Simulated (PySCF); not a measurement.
Isomers of C8H5F2N3, one GFN2-xTB conformer each. Single-point energies are computed at PBE0/pcSseg-1 (PySCF, gas phase, no added dispersion term), electronic only.

Task: Rank them by PBE0/pcSseg-1 energy, lowest first (kcal/mol).
A. `[F:1][c:2]1[cH:3][cH:4][c:5](-[n:6]2[cH:7][c:8]([F:9])[n:10][n:11]2)[cH:12][cH:13]1` with C4–C5–N6–C7 180°
B. `[F:1][c:2]1[cH:3][cH:4][cH:5][cH:6][c:7]1-[n:8]1[n:9][cH:10][n:11][c:12]1[F:13]` with C6–C7–N8–N9 38°
C. `[F:1][c:2]1[cH:3][cH:4][c:5](-[n:6]2[n:7][cH:8][n:9][c:10]2[F:11])[cH:12][cH:13]1` with C4–C5–N6–N7 170°
D. `[F:1][c:2]1[cH:3][cH:4][cH:5][c:6](-[n:7]2[n:8][cH:9][c:10]([F:11])[n:12]2)[cH:13]1` with C5–C6–N7–N8 180°

Result: C (0.0), B (2.5), D (11.9), A (20.0).

GFN2-xTB itself gives, in the same order: 0.0, 3.8, 11.2, 17.6. Both levels put the same isomer lowest; measured from each level's own lowest isomer, the values differ by up to 2.4 kcal/mol (Fc1ccc(-n2cc(F)nn2)cc1: 17.6 against 20.0).

Task: Which frontier levels, dipoles and rotational constants go with these structures?

Result: 
| SMILES | HOMO (eV, PBE0/pcSseg-1) | LUMO (eV) | dipole (D) | A, B, C (MHz) |
| --- | --- | --- | --- | --- |
| Fc1ccc(-n2ncnc2F)cc1 | -7.20 | -1.23 | 1.04 | 2298, 460.8, 384.7 |
| Fc1ccccc1-n1ncnc1F | -7.49 | -1.29 | 3.69 | 1676, 648.9, 504.7 |
| Fc1cccc(-n2ncc(F)n2)c1 | -7.15 | -1.62 | 0.41 | 2357, 423.4, 358.9 |
| Fc1ccc(-n2cc(F)nn2)cc1 | -7.24 | -1.60 | 3.73 | 3306, 364.6, 328.4 |

Time and hardware: 4 timed runs behind this (PBE0/pcSseg-1 NMR shielding; inputs of 18 atoms) took 52 to 59 s of wall time each, on one thread of Arm Neoverse V1 (where recorded). Some hosts were shared, so the times are rough.
